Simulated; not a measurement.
Ts I, configuration [Rn] 5f14 6d10 7s2 7p5 (a chosen configuration; the ground configuration is not known). Calculated with a radial shooting solver on a logarithmic mesh with Libxc functionals: scalar-relativistic Kohn-Sham, AM05, spin-polarised, spherical densities, finite nucleus; open shells are filled with parallel spins first (spin-orbit coupling, left out, can overturn this in heavy ions); Fermi nuclear charge, rms radius 6.13 fm (estimated from 0.836 A^(1/3) + 0.57 fm).

Normalised radial functions P(r) = r R(r), r in bohr:

r            6d up    7s up  7p down
0.0009489   0.0000   0.0764   0.0024
0.001114    0.0001   0.0808   0.0031
0.001307    0.0001   0.0849   0.0039
0.001533    0.0001   0.0885   0.0050
0.001785    0.0002   0.0913   0.0062
0.002095    0.0003   0.0933   0.0078
0.002458    0.0004   0.0940   0.0098
0.002885    0.0007   0.0930   0.0123
0.003386    0.0010   0.0899   0.0154
0.003973    0.0015   0.0842   0.0191
0.004625    0.0022   0.0759   0.0234
0.005428    0.0033   0.0638   0.0288
0.00637     0.0049   0.0478   0.0351
0.007475    0.0072   0.0277   0.0424
0.008772    0.0106   0.0039   0.0506
0.01029     0.0154  -0.0232   0.0593
0.01198     0.0220  -0.0507   0.0678
0.01406     0.0316  -0.0793   0.0762
0.0165      0.0447  -0.1047   0.0828
0.01937     0.0625  -0.1228   0.0863
0.02273     0.0856  -0.1290   0.0848
0.02646     0.1131  -0.1198   0.0769
0.03105     0.1477  -0.0911   0.0600
0.03644     0.1865  -0.0425   0.0337
0.04276     0.2259   0.0218  -0.0015
0.05018     0.2595   0.0914  -0.0419
0.05888     0.2779   0.1502  -0.0808
0.06855     0.2707   0.1777  -0.1077
0.08044     0.2263   0.1599  -0.1148
0.0944      0.1371   0.0872  -0.0917
0.1108      0.0064  -0.0283  -0.0370
0.13       -0.1472  -0.1517   0.0391
0.1526     -0.2875  -0.2319   0.1133
0.1776     -0.3653  -0.2245   0.1539
0.2084     -0.3467  -0.1118   0.1397
0.2446     -0.2059   0.0755   0.0603
0.287       0.0338   0.2549  -0.0609
0.3368      0.3013   0.3277  -0.1727
0.3921      0.4894   0.2415  -0.2170
0.4601      0.5300   0.0066  -0.1638
0.54        0.3702  -0.2732  -0.0185
0.6337      0.0431  -0.4566   0.1615
0.7436     -0.3576  -0.4399   0.2971
0.8727     -0.7181  -0.2096   0.3243
1.016      -0.9410   0.1354   0.2297
1.192      -1.0128   0.5086   0.0284
1.399      -0.9342   0.7776  -0.2191
1.642      -0.7588   0.8823  -0.4472
1.927      -0.5495   0.8295  -0.6066
2.261      -0.3563   0.6717  -0.6756
2.632      -0.2126   0.4852  -0.6615
3.089      -0.1098   0.3028  -0.5830
3.625      -0.0496   0.1644  -0.4667
4.254      -0.0192   0.0767  -0.3401
4.992      -0.0063   0.0303  -0.2251
5.858      -0.0017   0.0099  -0.1345
6.819      -0.0004   0.0028  -0.0743
8.003      -0.0001   0.0006  -0.0352
9.391      0.0000   0.0001  -0.0144

6d up: eigenvalue -31.230 eV, 3 radial nodes at r = 0.112, 0.281, 0.645 bohr, <r> = 1.35 bohr, 90 % of the charge inside 1.97 bohr. 7s up: eigenvalue -24.774 eV, 6 radial nodes at r = 0.00898, 0.0406, 0.107, 0.230, 0.462, 0.960 bohr, <r> = 1.87 bohr, 90 % of the charge inside 2.68 bohr. 7p down: eigenvalue -5.851 eV, 5 radial nodes at r = 0.0425, 0.120, 0.266, 0.549, 1.22 bohr, <r> = 2.86 bohr, 90 % of the charge inside 4.26 bohr.

Timing: the run behind this needed 0.43 s of wall time on one thread (processor not recorded).
